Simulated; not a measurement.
Nb XXXIX, 3 electrons, occupied as [He] 2s1. Calculated with a radial shooting solver on a logarithmic mesh with Libxc functionals: Dirac Kohn-Sham, PBE, spin-unpolarised, spherical densities, point nucleus.

Normalised radial functions P(r) = r R(r) (large component), r in bohr:

r,1s1/2,2s1/2
0.0035,1.7214,0.6120
0.004668,2.1599,0.7651
0.006176,2.6523,0.9341
0.008237,3.2087,1.1186
0.01099,3.7744,1.2923
0.01465,4.2770,1.4168
0.01939,4.6055,1.4342
0.02586,4.6578,1.2685
0.03449,4.3170,0.8352
0.04563,3.5886,0.1127
0.06086,2.5505,-0.8880
0.08118,1.4783,-1.9341
0.1083,0.6532,-2.6532
0.1433,0.2089,-2.7012
0.1911,0.0403,-2.0441
0.2548,0.0041,-1.0868
0.3372,0.0002,-0.3839
0.4497,0.0000,-0.0746

1s1/2: eigenvalue -22195 eV, 0 radial nodes, <r> = 0.0359 bohr, 90 % of the charge inside 0.0642 bohr. 2s1/2: eigenvalue -5352.5 eV, 1 radial node at r = 0.0473 bohr, <r> = 0.146 bohr, 90 % of the charge inside 0.224 bohr.

Timing: the run behind this took 0.02 s (wall time) on one thread (processor not recorded).
